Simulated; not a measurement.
[(Me)3Hf]2S (C6H18Hf2S). Total charge 0; triplet. Geometry r2SCAN-D4/def2-SVP, that of the neutral singlet; atoms count from 1.

```xyz
27

Hf    1.8858   -0.4418    0.2146
C     4.0092   -0.2487   -0.3609
C     1.7945   -1.9693    1.8114
C     1.2978    1.5071    1.0801
S     0.4781   -0.9521   -1.7224
Hf   -1.6620    0.0003   -1.0058
C    -1.9581   -0.3322    1.1611
C    -3.3556   -0.9839   -2.0251
C    -1.8580    2.1647   -1.4154
H     4.6203    0.0512    0.5144
H     4.4259   -1.2019   -0.7379
H     4.1666    0.5126   -1.1476
H     0.9974   -2.7209    1.6639
H     2.7559   -2.5197    1.8546
H     1.6387   -1.5147    2.8089
H     2.0378    2.2777    0.7850
H     0.3041    1.8883    0.7766
H     1.2973    1.4604    2.1866
H    -1.0573   -0.6542    1.7180
H    -2.7232   -1.1202    1.3109
H    -2.3309    0.5847    1.6578
H    -3.4056   -2.0679   -1.8107
H    -4.3158   -0.5385   -1.6951
H    -3.3027   -0.8685   -3.1240
H    -2.5546    2.3181   -2.2642
H    -0.9059    2.6574   -1.6848
H    -2.2797    2.7120   -0.5502
```

In the def2 sets Hf takes a core potential; there is no spin–orbit coupling. At PBE0-D4/def2-TZVP a singlet of charge 0 lies 4.41 eV below the triplet at the same geometry.

Question: Estimate the Mulliken populations from the PBE0/def2-TZVP orbitals of the program.

Answer: 
```tsv
atom	charge (e)	spin (α − β)	d electrons
Hf1	1.01	0.53	1.97
C2	-0.74	0.04	–
C3	-0.73	0.10	–
C4	-0.71	-0.01	–
S5	-0.43	0.66	–
Hf6	1.01	0.52	1.97
C7	-0.71	0.00	–
C8	-0.75	0.03	–
C9	-0.73	0.10	–
H10	0.15	0.00	–
H11	0.15	0.00	–
H12	0.15	0.00	–
H13	0.16	0.00	–
H14	0.16	0.00	–
H15	0.16	0.00	–
H16	0.15	0.00	–
H17	0.16	0.01	–
H18	0.15	0.01	–
H19	0.16	0.01	–
H20	0.15	0.00	–
H21	0.15	0.01	–
H22	0.15	0.00	–
H23	0.15	0.00	–
H24	0.15	0.00	–
H25	0.16	0.00	–
H26	0.16	0.00	–
H27	0.16	0.00	–
```
Mulliken values and Mayer orders depend strongly on the basis.

Question: Where does the spin sit?

Answer: Summed by element: Hf 1.04, C 0.26, S 0.66, H 0.03, of 2 unpaired in all. Largest on single atoms: S5 0.66, Hf1 0.53, Hf6 0.52.

Question: And the Mayer bond orders between bonded heavy atoms (over 0.3)?

Answer: Hf1–C2 0.90 (2.21 Å); Hf1–C3 0.85 (2.21 Å); Hf1–C4 0.89 (2.21 Å); Hf1–S5 0.89 (2.45 Å); Hf1–Hf6 0.41 (3.78 Å); S5–Hf6 0.89 (2.45 Å); Hf6–C7 0.89 (2.21 Å); Hf6–C8 0.90 (2.21 Å); Hf6–C9 0.86 (2.21 Å).
